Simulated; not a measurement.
Mo2+, 40 electrons, occupied as [Ar] 3d10 4p6 4d4 5s2 (not the ground configuration). Calculated with a radial shooting solver on a logarithmic mesh with Libxc functionals: non-relativistic Kohn-Sham, RPBE, spin-polarised, spherical densities, point nucleus; open shells are filled with parallel spins first (spin-orbit coupling, left out, can overturn this in heavy ions); relativity is left out, which matters for an element this heavy.

Normalised radial functions P(r) = r R(r), r in bohr:

```
   r/bohr * 3d up, o 4p up, + 5s down (the largest magnitude, 1.56, reaches the edge; | marks zero, & curves that meet)
 0.003732                             &+
 0.004938                             &+
 0.006534                             &+
 0.008715                             &+
  0.01153                             *&
  0.01538                             *o+
  0.02035                             * &
  0.02692                             *+o
  0.03591                             |& o
  0.04751                             + *  o
  0.06337                            +|  *  o
  0.08385                           + |     &
   0.1109                          +  |    o    *
    0.148                           + | o            *
   0.1958                          o  |+                   *
   0.2611                     o       |  +                      *
   0.3455                    o        |   +                      *
   0.4572                        o    | +                    *
   0.6097                          +  |    o          *
   0.8068                       +     |        *    o
    1.076                         +   |  *              o
    1.424                             |*+            o
    1.884                             *       o+
    2.512                             *  o        +
    3.324                             *o        +
    4.434                             &    +
    5.867                             & +
    7.762                             &
```

3d up: eigenvalue -260.08 eV, 0 radial nodes, <r> = 0.414 bohr, 90 % of the charge inside 0.660 bohr. 4p up: eigenvalue -69.086 eV, 2 radial nodes at r = 0.163, 0.528 bohr, <r> = 1.19 bohr, 90 % of the charge inside 1.75 bohr. 5s down: eigenvalue -20.050 eV, 4 radial nodes at r = 0.0468, 0.184, 0.508, 1.32 bohr, <r> = 2.82 bohr, 90 % of the charge inside 4.05 bohr.

Timing: the run behind this took 0.15 s on one thread (processor not recorded).
